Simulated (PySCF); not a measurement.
H3Ga, triplet, at the geometry of the source list (a higher spin typed on purpose: for a closed-shell molecule this is an excited state).

Here is a job for PySCF.
```python
from pyscf import gto, scf, dft

mol = gto.Mole()
mol.atom = '''
    Ga    0.00000000    0.00000000   -0.00000000
    H     0.67000000   -0.43680000    1.34750000
    H    -0.31380000    1.51220000   -0.26500000
    H    -0.35630000   -1.07550000   -1.08250000
'''
mol.basis = 'def2-svp'
mol.spin = 2
mol.verbose = 4
mol.build()

mf = dft.UKS(mol)
mf.xc = 'b3lyp'
mf.kernel()
```

Problem. What does this run give for the HOMO energy, Mulliken (on the basis functions themselves) charges in atom order, <S^2>, number of basis functions, dipole moment, total energy?

Solution. 
```
Property                                                                                            Result
------------------------------------------------------------------  --------------------------------------
HOMO energy                                                                                       -3.91 eV
Mulliken (on the basis functions themselves) charges in atom order  Ga1 -0.13, H2 -0.01, H3 -0.01, H4 0.15
<S^2>                                                                                                2.005
number of basis functions                                                                               47
dipole moment                                                                                       1.28 D
total energy                                                                                 -1926.2473 Eh
```

These values belong to the state on which the SCF converged, which isn't shown to be the lowest.
